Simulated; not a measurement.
Values are calculated unless marked as measured or tabulated.
All-electron atom: Cm II in [Rn] 5f7 7s2 (the NIST ground configuration). Level of theory: scalar-relativistic Kohn-Sham, exchange-only B88, spin-unpolarised, spherical densities, finite nucleus; Fermi nuclear charge, rms radius 5.8153 fm (a radial shooting solver on a logarithmic mesh with Libxc functionals).

Radial electron density D(r) = 4 pi r^2 rho(r):

```
   r/bohr * D(r) (the largest magnitude, 190, reaches the edge; | marks zero)
 0.001949 |                *
 0.002684 |                       *
 0.003727 |                              *
 0.005173 |                                    *
 0.007181 |                                        *
 0.009969 |                                       *
  0.01384 |                                   *
  0.01921 |                                    *
  0.02667 |                                             *
  0.03702 |                                                      *
  0.05098 |                                                  *
  0.07077 |                                           *
  0.09825 |                                                   *
   0.1364 |                                               *
   0.1893 |                                 *
   0.2628 |                                      *
   0.3648 |                           *
   0.5065 |             *
   0.7031 |           *
   0.9682 |      *
    1.344 |   *
    1.866 | *
     2.59 |*
    3.596 *
    4.991 *
    6.929 *
    9.619 *
```

D(r) has 4 maxima, at r = 0.00784, 0.0398, 0.112, 0.274 bohr, and minima at 0.0161, 0.0702, 0.195 bohr, inside which lie 1.82, 10.78, 30.15 electrons.

The calculation behind this needed 0.25 s of wall time on one thread of Arm Neoverse N1. The host was shared with other jobs.
